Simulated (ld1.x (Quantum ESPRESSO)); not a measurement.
**Pseudopotential generation for nickel: RRKJ, PBEsol, scalar-relativistic.**

ld1.x (Quantum ESPRESSO) 7.5 was run on this input:

```
&input
   title='Ni', zed=28., rel=1, dft='PBESOL', iswitch=3,
   config='[Ar] 3d8 4s1.5 4p0',
   nld=3, rlderiv=3.05, eminld=-3.0, emaxld=5.0, deld=0.02
 /
 &inputp
   pseudotype=2, tm=.false., lloc=0,
   nlcc=.false.,
   file_pseudopw='Ni.UPF', file_wfcaegen='ae.wfc', file_wfcncgen='nc.wfc', file_beta='beta', file_chi='chi'
 /
3
4P  2  1   0.00   0.00  2.80  2.80  0.0
3D  3  2   8.00   0.00  1.25  1.25  0.0
4S  1  0   1.50   0.00  1.75  1.75  0.0
 &test
   configts(1)='3d8 4s1.5 4p0'
 /
```

Command:

```bash
ld1.x < Ni.in > Ni.out
```

The program printed (shortened: banner, matrices, multipoles, cross overlaps and the repeated all-electron block are left out):

```
Program LD1 v.7.5
     --------------------------- All-electron run ----------------------------

     Ni
     scalar relativistic calculation

     atomic number is 28.00
     dft =PBESOL   lsd =0 sic =0 latt =0  beta=0.20 tr2=1.0E-14
     Exchange-correlation= PBESOL
                           (   1   4  10   8   0   0   0)
     mesh =1195 r(mesh) =  98.77016 a.u. xmin = -7.00 dx = 0.01250
     1 Ry =  13.60569312 eV, c = 137.03599908

     n l     nl                  e(Ry)          e(Ha)          e(eV)
     1 0     1S 1( 2.00)      -603.3294      -301.6647     -8208.7149
     2 0     2S 1( 2.00)       -72.4069       -36.2034      -985.1454
     2 1     2P 1( 6.00)       -62.3607       -31.1804      -848.4609
     3 0     3S 1( 2.00)        -8.4621        -4.2310      -115.1325
     3 1     3P 1( 6.00)        -5.5577        -2.7789       -75.6168
     3 2     3D 1( 8.00)        -0.9727        -0.4864       -13.2343
     4 0     4S 1( 1.50)        -0.6833        -0.3416        -9.2967
     4 1     4P 1( 0.00)        -0.3081        -0.1541        -4.1926

     final scf error:  7.3E-15 reached in  28 iterations

     Etot =   -3038.199279 Ry,   -1519.099640 Ha,  -41336.807037 eV

     Ekin =    3080.075455 Ry,    1540.037728 Ha,   41906.561440 eV
     Encl =   -7286.499008 Ry,   -3643.249504 Ha,  -99137.869449 eV
     Eh   =    1291.834446 Ry,     645.917223 Ha,   17576.303032 eV
     Exc  =    -123.610171 Ry,     -61.805086 Ha,   -1681.802059 eV

     normalization and overlap integrals

     s(1S/1S) =  1.000000  <r> =   0.0541  <r2> =    0.0039  r(max) =   0.0353
     s(2S/2S) =  1.000000  <r> =   0.2451  <r2> =    0.0709  r(max) =   0.2055
     s(2P/2P) =  1.000000  <r> =   0.2154  <r2> =    0.0570  r(max) =   0.1641
     s(3S/3S) =  1.000000  <r> =   0.7408  <r2> =    0.6343  r(max) =   0.6410
     s(3P/3P) =  1.000000  <r> =   0.7792  <r2> =    0.7175  r(max) =   0.6491
     s(3D/3D) =  1.000000  <r> =   1.0017  <r2> =    1.3490  r(max) =   0.6331
     s(4S/4S) =  1.000000  <r> =   2.6490  <r2> =    8.1175  r(max) =   2.1821
     s(4P/4P) =  1.000000  <r> =   3.6185  <r2> =   15.4332  r(max) =   2.8371

     ------------------------ End of All-electron run ------------------------

     --------------------- Generating NC pseudopotential ---------------------

      Generating local pot.: lloc=0, matching radius rcloc =   1.7500

      Wfc   4P  rcut= 2.767  Estimated cut-off energy=       22.63 Ry
      This function has    0 nodes for 0 < r <    2.767

      Wfc   3D  rcut= 1.243  Estimated cut-off energy=      151.36 Ry
      This function has    0 nodes for 0 < r <    1.243

     ------------------- End of pseudopotential generation -------------------

     Computing logarithmic derivative in   3.03911
     Message from routine run_pseudo:
     Warning: convergence not achieved
     Computing logarithmic derivative in   3.03911
     Computing the partial wave expansion
       no projector for channel:   0
     R is outside the sphere for l=    1 j= 0.00
     R is outside the sphere for l=    2 j= 0.00

     ---------------------- Testing the pseudopotential ----------------------

     Ni
     scalar relativistic calculation

     atomic number is 28.00   valence charge is 10.00
     dft =PBESOL   lsd =0 sic =0 latt =0  beta=0.20 tr2=1.0E-14
     mesh =1195 r(mesh) =  98.77016 xmin = -7.00 dx = 0.01250

     n l     nl             e AE (Ry)        e PS (Ry)    De AE-PS (Ry)
     3 2     3D   1( 8.00)       -0.97270       -0.97270        0.00000
     1 0     4S   1( 1.50)       -0.68330       -0.68330        0.00000
     2 1     4P   1( 0.00)       -0.30815       -0.30815        0.00000

     eps = 1.0E-12  iter =201

     Etot =   -3038.199279 Ry,   -1519.099640 Ha,  -41336.807037 eV
     Etotps =   -73.951392 Ry,     -36.975696 Ha,   -1006.159950 eV

     Ekin =     110.583563 Ry,      55.291781 Ha,    1504.566017 eV
     Encl =    -115.873402 Ry,     -57.936701 Ha,   -1576.537947 eV
     Ehrt =      68.811559 Ry,      34.405779 Ha,     936.228952 eV
     Ecxc =     -12.052589 Ry,      -6.026295 Ha,    -163.983829 eV
     Epseu=    -125.420523 Ry,     -62.710261 Ha,   -1706.433143 eV

     ---------------------- End of pseudopotential test ----------------------
```

Generation and configuration tests took about 3.1 s on one core of a shared server CPU.

Transferability test of the new file with ld1.x, input:

```
&input
   title='Ni', zed=28., rel=1, dft='PBESOL', iswitch=2,
   config='[Ar] 3d8 4s1.5 4p0'
 /
 &test
   file_pseudo='Ni.UPF', nconf=8,
   configts(1)='3d8 4s1.5 4p0',
   configts(2)='3d8 4s2 4p0',
   configts(3)='3d8 4s1 4p0',
   configts(4)='3d8 4s0 4p0',
   configts(5)='3d7 4s0 4p0',
   configts(6)='3d6 4s0 4p0',
   configts(7)='3d7 4s2 4p0',
   configts(8)='3d9 4s1 4p0'
 /
```

```bash
ld1.x < Ni.test.in > Ni.test.out
```

Pseudopotential blocks of its output, shortened (energy terms left out; the distinct warnings before each block abridged to one line each):

```
     Warning: convergence not achieved
     ---------------------- Testing the pseudopotential ----------------------

     n l     nl             e AE (Ry)        e PS (Ry)    De AE-PS (Ry)
     3 2     3D   1( 8.00)       -0.97270       -0.97270        0.00000
     1 0     4S   1( 1.50)       -0.68330       -0.68330        0.00000
     2 1     4P   1( 0.00)       -0.30815       -0.30815        0.00000

     eps = 1.9E-12  iter =201

     Etot =   -3038.199279 Ry,   -1519.099640 Ha,  -41336.807037 eV
     Etotps =   -73.951392 Ry,     -36.975696 Ha,   -1006.159950 eV

     ---------------------- End of pseudopotential test ----------------------

          Warning: convergence not achieved
     ---------------------- Testing the pseudopotential ----------------------

     n l     nl             e AE (Ry)        e PS (Ry)    De AE-PS (Ry)
     3 2     3D   1( 8.00)       -0.65417       -0.65616        0.00198
     1 0     4S   1( 2.00)       -0.41616       -0.41602       -0.00013
     2 1     4P   1( 0.00)       -0.08762       -0.08754       -0.00008

     eps = 4.4E-12  iter =201

     Etot =   -3038.473244 Ry,   -1519.236622 Ha,  -41340.534517 eV
     Etotps =   -74.225352 Ry,     -37.112676 Ha,   -1009.887361 eV
     dEtot_ae =      -0.273965 Ry
     dEtot_ps =      -0.273960 Ry,   Delta E=      -0.000005 Ry

     ---------------------- End of pseudopotential test ----------------------

          Warning: convergence not achieved
     ---------------------- Testing the pseudopotential ----------------------

     n l     nl             e AE (Ry)        e PS (Ry)    De AE-PS (Ry)
     3 2     3D   1( 8.00)       -1.31961       -1.31727       -0.00234
     1 0     4S   1( 1.00)       -0.96845       -0.96844       -0.00001
     2 1     4P   1( 0.00)       -0.55314       -0.55315        0.00001

     eps = 6.4E-11  iter =201

     Etot =   -3037.787020 Ry,   -1518.893510 Ha,  -41331.197968 eV
     Etotps =   -73.539080 Ry,     -36.769540 Ha,   -1000.550149 eV
     dEtot_ae =       0.412259 Ry
     dEtot_ps =       0.412313 Ry,   Delta E=      -0.000054 Ry

     ---------------------- End of pseudopotential test ----------------------

          ---------------------- Testing the pseudopotential ----------------------

     n l     nl             e AE (Ry)        e PS (Ry)    De AE-PS (Ry)
     3 2     3D   1( 8.00)       -2.08291       -2.07395       -0.00896  !
     1 0     4S   1( 0.00)       -1.57641       -1.57245       -0.00396
     2 1     4P   1( 0.00)       -1.08772       -1.08409       -0.00364

     eps = 4.8E-15  iter = 12

     Etot =   -3036.518386 Ry,   -1518.259193 Ha,  -41313.937317 eV
     Etotps =   -72.271559 Ry,     -36.135780 Ha,    -983.304659 eV
     dEtot_ae =       1.680893 Ry
     dEtot_ps =       1.679833 Ry,   Delta E=       0.001060 Ry

     ---------------------- End of pseudopotential test ----------------------

          Warning: n=3, l=2 expected 0 nodes, found 1
     ---------------------- Testing the pseudopotential ----------------------

     n l     nl             e AE (Ry)        e PS (Ry)    De AE-PS (Ry)
     3 2     3D   1( 7.00)       -3.45662       -3.51244        0.05582  !
     1 0     4S   1( 0.00)       -2.43992       -2.43340       -0.00652  !
     2 1     4P   1( 0.00)       -1.84973       -1.82978       -0.01995  !

     eps = 7.6E-15  iter = 10

     Etot =   -3033.766837 Ry,   -1516.883419 Ha,  -41276.500594 eV
     Etotps =   -69.498901 Ry,     -34.749451 Ha,    -945.580724 eV
     dEtot_ae =       4.432442 Ry
     dEtot_ps =       4.452491 Ry,   Delta E=      -0.020049 Ry

     ---------------------- End of pseudopotential test ----------------------

          ---------------------- Testing the pseudopotential ----------------------

     n l     nl             e AE (Ry)        e PS (Ry)    De AE-PS (Ry)
     3 2     3D   1( 6.00)       -5.02992       -5.16172        0.13180  !
     1 0     4S   1( 0.00)       -3.40905       -3.41709        0.00804  !
     2 1     4P   1( 0.00)       -2.72761       -2.68687       -0.04074  !

     eps = 3.3E-17  iter = 10

     Etot =   -3029.539189 Ry,   -1514.769595 Ha,  -41218.980514 eV
     Etotps =   -65.176571 Ry,     -32.588286 Ha,    -886.772426 eV
     dEtot_ae =       8.660090 Ry
     dEtot_ps =       8.774821 Ry,   Delta E=      -0.114731 Ry

     ---------------------- End of pseudopotential test ----------------------

          Warning: convergence not achieved
     ---------------------- Testing the pseudopotential ----------------------

     n l     nl             e AE (Ry)        e PS (Ry)    De AE-PS (Ry)
     3 2     3D   1( 7.00)       -1.76634       -1.81906        0.05273  !
     1 0     4S   1( 2.00)       -1.10409       -1.10144       -0.00265
     2 1     4P   1( 0.00)       -0.64347       -0.63636       -0.00710  !

     eps = 3.0E-12  iter =201

     Etot =   -3037.286252 Ry,   -1518.643126 Ha,  -41324.384667 eV
     Etotps =   -73.012789 Ry,     -36.506395 Ha,    -993.389602 eV
     dEtot_ae =       0.913027 Ry
     dEtot_ps =       0.938603 Ry,   Delta E=      -0.025576 Ry

     ---------------------- End of pseudopotential test ----------------------

          Warning: convergence not achieved
     ---------------------- Testing the pseudopotential ----------------------

     n l     nl             e AE (Ry)        e PS (Ry)    De AE-PS (Ry)
     3 2     3D   1( 9.00)       -0.34286       -0.32251       -0.02036  !
     1 0     4S   1( 1.00)       -0.33024       -0.33707        0.00682  !
     2 1     4P   1( 0.00)       -0.05116       -0.05462        0.00346

     eps = 3.5E-12  iter =201

     Etot =   -3038.591457 Ry,   -1519.295729 Ha,  -41342.142892 eV
     Etotps =   -74.328422 Ry,     -37.164211 Ha,   -1011.289694 eV
     dEtot_ae =      -0.392178 Ry
     dEtot_ps =      -0.377029 Ry,   Delta E=      -0.015149 Ry

     ---------------------- End of pseudopotential test ----------------------
```
